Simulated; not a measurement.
```xyz
7

C     0.531    0.528    0.170
B    -0.655   -0.459    0.008
F    -1.709   -0.430    0.794
I    -0.671   -1.954   -1.536
H     1.477   -0.013    0.251
H     0.618    1.151   -0.726
H     0.409    1.177    1.040
```

Total charge 0; spin multiplicity 1. I takes the def2 core potential.

(1) List the ωB97M-V/def2-TZVPP orbital energies in eV. (Best estimate.)

Results:

(1) Computed: Occupied: -678.45, -281.33, -190.65, -190.63, -136.40, -136.24, -136.20, -55.32, -55.26, -55.23, -55.09, -55.08, -37.34, -23.24, -22.18, -18.59, -16.38, -16.27, -14.81, -14.14, -13.72, -11.27, -10.07, -9.80. Lowest empty: 1.13, 1.89, 2.70, 3.54, 3.80, 4.06, 4.65, 5.40.

Wall-clock times of runs on this molecule (7 atoms): B97M-V/def2-TZVPP single point, 7 s; wB97M-V/def2-TZVPP single point, 11 s. They ran on 2 threads (processor not recorded). The program was a development build.
